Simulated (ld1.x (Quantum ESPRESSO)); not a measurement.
## Logarithmic derivatives: H, RRKJ

ld1.x (Quantum ESPRESSO) 7.5 input, shortened:

```
&input
   title='H', zed=1., rel=0, dft='PBE', iswitch=3,
   config='1s1 2p-2'
 /
 &inputp
   pseudotype=2, tm=.false., rho0=0.001, lloc=-1, rcloc=0.95,
   nlcc=.false.
 /
2
1S  1  0   1.00   0.00  1.20  1.20  0.0
2P  2  1  -2.00   0.20  1.30  1.30  0.0
 &test
   configts(1)='1s1'
 /
```

The phase is arctan(r·u′/u) with u = r·R(r), unwrapped; energies in Ry, scanned from -2 to 5 Ry. A pole is an energy at which the radial function vanishes at the test radius. The pseudo phase is shifted by a multiple of π to meet the all-electron one at the reference energy, and phase errors are pseudo minus all-electron; the curves can meet again beyond the range given. Levels narrower than the energy grid can be missing from the lists of poles.

```
channel  radius (bohr)  reference energy (Ry)  poles, all-electron  poles, pseudo  unbroken range about the reference energy with phases within 0.05 rad  phase error 1 Ry above the reference energy (rad)
      s           1.39                  -0.48                 1.92           2.00                                                              below 4.6                                             +0.004
      p           1.39                   0.20                 none           none                                                        the whole range                                             +0.000
```

Phases in the s channel:

```json
{"E (Ry)": "-2.00", "all-electron": "0.878", "pseudo": "0.881"}
{"E (Ry)": "-1.52", "all-electron": "0.695", "pseudo": "0.697"}
{"E (Ry)": "-1.04", "all-electron": "0.363", "pseudo": "0.365"}
{"E (Ry)": "-0.56", "all-electron": "-0.199", "pseudo": "-0.199"}
{"E (Ry)": "-0.08", "all-electron": "-0.785", "pseudo": "-0.784"}
{"E (Ry)": "0.40", "all-electron": "-1.147", "pseudo": "-1.144"}
{"E (Ry)": "0.88", "all-electron": "-1.349", "pseudo": "-1.343"}
{"E (Ry)": "1.36", "all-electron": "-1.473", "pseudo": "-1.465"}
{"E (Ry)": "1.84", "all-electron": "-1.558", "pseudo": "-1.548"}
{"E (Ry)": "2.32", "all-electron": "-1.624", "pseudo": "-1.610"}
{"E (Ry)": "2.80", "all-electron": "-1.679", "pseudo": "-1.661"}
{"E (Ry)": "3.28", "all-electron": "-1.729", "pseudo": "-1.706"}
{"E (Ry)": "3.76", "all-electron": "-1.777", "pseudo": "-1.748"}
{"E (Ry)": "4.24", "all-electron": "-1.828", "pseudo": "-1.789"}
{"E (Ry)": "4.72", "all-electron": "-1.884", "pseudo": "-1.831"}
```

Run time: the run behind this needed 1.4 s of wall time on one thread (processor not recorded).
